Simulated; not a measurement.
Task: Species: Ra51+. Configuration: [Kr] 4d1. Calculated with a radial shooting solver on a logarithmic mesh with Libxc functionals: Dirac Kohn-Sham, PBE, spin-unpolarised, spherical densities, point nucleus; open shells are shared between the two j in proportion to 2j + 1. Some entries of the table are withheld. Estimate them.

orbital  occ.  eigenvalue (eV)  r(max) (bohr)  <r^2> (bohr^2)
1s1/2       2        -106716.2       0.008769             (1)
2s1/2       2        -21783.39        0.05184        0.004384
2p1/2       2        -21074.50        0.03742        0.003050
2p3/2       4        -17993.70        0.04584        0.004215
3s1/2       2              (2)         0.1452         0.02767
3p1/2       2        -7009.459         0.1347         0.02491
3p3/2       4        -6285.666         0.1511         0.03063
3d3/2       4        -5799.578         0.1164         0.02297
3d5/2       6        -5647.951         0.1208         0.02448
4s1/2       2        -3432.219         0.3086          0.1099
4p1/2       2              (3)            (4)          0.1075
4p3/2       4              (5)            (6)          0.1248
4d3/2     0.4        -2845.222         0.3111          0.1161
4d5/2     0.6        -2795.223         0.3180          0.1208

Result: 
(1) 1s1/2 <r^2> (bohr^2): 0.0002958
(2) 3s1/2 eigenvalue (eV): -7321.428
(3) 4p1/2 eigenvalue (eV): -3294.462
(4) 4p1/2 r(max) (bohr): 0.3030
(5) 4p3/2 eigenvalue (eV): -3055.880
(6) 4p3/2 r(max) (bohr): 0.3289

Time and hardware: the run behind this needed 0.12 s of wall time on one thread (processor not recorded).
